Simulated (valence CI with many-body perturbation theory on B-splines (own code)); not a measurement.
# Which ion has this spectrum?

A relativistic CI+MBPT calculation for an atom or ion with 72 electrons gives these levels (cm⁻¹):

```csv
J,Parity,E,g
0,even,0,
1,even,178113,1.50
4,even,207799,1.06
2,even,213049,1.19
3,even,220069,1.11
2,even,376685,1.32
0,even,376979,
4,even,385445,1.14
3,even,387691,1.19
5,even,398643,1.09
6,even,407485,1.07
1,even,407564,1.05
3,even,414686,1.06
4,even,418369,1.04
```

The energies are calculated, and their last digits are not significant.

Question: Which is it?
A. Db33+
B. Bh35+
C. Md29+
D. Rf32+

Answer: D. Rf32+, ground level (5d3/2^4) J=0.

Cost: the calculation behind this needed 2.6 min on one thread of AMD EPYC 7R43 (Zen 3). The host was shared with other jobs.
